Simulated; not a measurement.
Values are calculated unless marked as measured or tabulated.
All-electron atom: Mt in [Rn] 5f14 6d7 7s1 7p1 (a chosen configuration; the ground configuration is not known). Code: a radial shooting solver on a logarithmic mesh with Libxc functionals. Model: Dirac Kohn-Sham, SOGGA, spin-unpolarised, spherical densities, finite nucleus; open shells are shared between the two j in proportion to 2j + 1; Fermi nuclear charge, rms radius 6.02 fm (estimated from 0.836 A^(1/3) + 0.57 fm).

Normalised radial functions P(r) = r R(r) (large component), r in bohr:

```
   r/bohr * 7s1/2, o 6d5/2, + 7p1/2 (the largest magnitude, 0.755, reaches the edge; | marks zero, & curves that meet)
0.0006463                             &*
0.0008972                             & *
 0.001256                             & *
 0.001757                             o+*
 0.002439                             o+*
 0.003413                             o+*
 0.004776                             o+*
  0.00663                             o &
 0.009277                             o*+
  0.01298                            *o +
  0.01817                           * |o+
  0.02522                          *  | &
  0.03529                           * +  o
  0.04938                           + *    o
  0.06855                          +  |   *  o
  0.09592                           + |   *o
   0.1342                           *o| +
   0.1863                     o *     |   +
   0.2607                      o     *+
   0.3649                       +     |    o  *
   0.5065                          +  |  *         o
   0.7088                  *          |   o  +
   0.9918              o     *        |        +
    1.377  o                       +  |        *
    1.927   o         +               |                       *
    2.696       +    o                |                       *
    3.743           +        o        |             *
    5.237                  +       o  |    *
    7.329                         +  o|*
    10.17                            +&
    14.24                             &
```

7s1/2: eigenvalue -9.659 eV, 6 radial nodes at r = 0.0109, 0.0472, 0.123, 0.265, 0.542, 1.19 bohr, <r> = 2.63 bohr, 90 % of the charge inside 3.85 bohr. 6d5/2: eigenvalue -6.964 eV, 3 radial nodes at r = 0.126, 0.321, 0.768 bohr, <r> = 2.02 bohr, 90 % of the charge inside 3.11 bohr. 7p1/2: eigenvalue -3.689 eV, 5 radial nodes at r = 0.0378, 0.115, 0.263, 0.558, 1.30 bohr, <r> = 3.43 bohr, 90 % of the charge inside 5.22 bohr.

Time and hardware: the calculation behind this took 0.23 s of wall time on one thread (processor not recorded).
